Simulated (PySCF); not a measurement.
Screening by computed properties: pick the candidate that meets the target.

All species are isolated and taken at one optimised geometry, non-relativistic unless stated; the electronic structure was computed with PySCF and density fitting.

Dipoles, sizes and rotational constants follow the conformer. The torsions of the flexible species, by atom-mapped SMILES:
- `[F:1][SiH2:2][SiH2:3][O:4][SiH2:5][CH2:6][SiH3:7]`: F1–Si2–Si3–O4 -179°, Si2–Si3–O4–Si5 172°, Si3–O4–Si5–C6 162°, O4–Si5–C6–Si7 55°
- `[CH:1]#[C:2]/[CH:3]=[C:4](/[C:5]#[CH:6])[SiH2:7][C:8]#[N:9]`: C3–C4–Si7–C8 56°

Question: Wanted: lowest singlet excitation below 3.8 eV (TDDFT CAM-B3LYP/def2-SVPD) and static isotropic polarisability below 115 au (CAM-B3LYP/def2-SVPD), at GFN2-xTB geometries. Which candidate meets both?
A. `F[SiH2][SiH2]O[SiH2]C[SiH3]`
B. `C#CC1=C[SiH2]C(C#N)=C1`
C. `C#CC1=CC=C[Si@@H]1C#N`
D. `[Si@H]1([C@H](C#N)C21C=C2)C#C`

Answer: C. Computed values:
```csv
species,lowest singlet excitation,static isotropic polarisability
C#CC1=CC=C[Si@@H]1C#N,3.72 eV,108.4 au
C#CC1=C[SiH2]C(C#N)=C1,3.92 eV,112.3 au
[Si@H]1([C@H](C#N)C21C=C2)C#C,5.17 eV,105.2 au
F[SiH2][SiH2]O[SiH2]C[SiH3],5.94 eV,118.5 au
```

Question: Wanted: dipole moment between 3.8 D and 4.4 D (CAM-B3LYP/def2-SVPD) and lowest triplet excitation (Tamm–Dancoff) below 4.5 eV (TDA CAM-B3LYP/def2-SVPD), at GFN2-xTB geometries. Which candidate meets both?
A. `F[SiH2][SiH2]O[SiH2]C[SiH3]`
B. `C(#C)/C(=C/C#C)[SiH2]C#N`
C. `C#CC1=CC=C[Si@@H]1C#N`
D. `C#C[Si@@H]1[C@H](C#N)C12C=C2`

Answer: C. Computed values:
```csv
species,dipole moment,lowest triplet excitation (Tamm–Dancoff)
F[SiH2][SiH2]O[SiH2]C[SiH3],2.54 D,5.26 eV
C(#C)/C(=C/C#C)[SiH2]C#N,3.50 D,2.62 eV
C#CC1=CC=C[Si@@H]1C#N,4.08 D,2.10 eV
C#C[Si@@H]1[C@H](C#N)C12C=C2,4.74 D,3.71 eV
```

Timing: 5 timed runs behind this (TDDFT CAM-B3LYP/def2-SVPD; inputs of 14 to 18 atoms) took 1.7 to 2.4 min of wall time each (median 1.7 min), on one thread of Arm Neoverse N1. The hosts were shared with other jobs, which can slow a run.
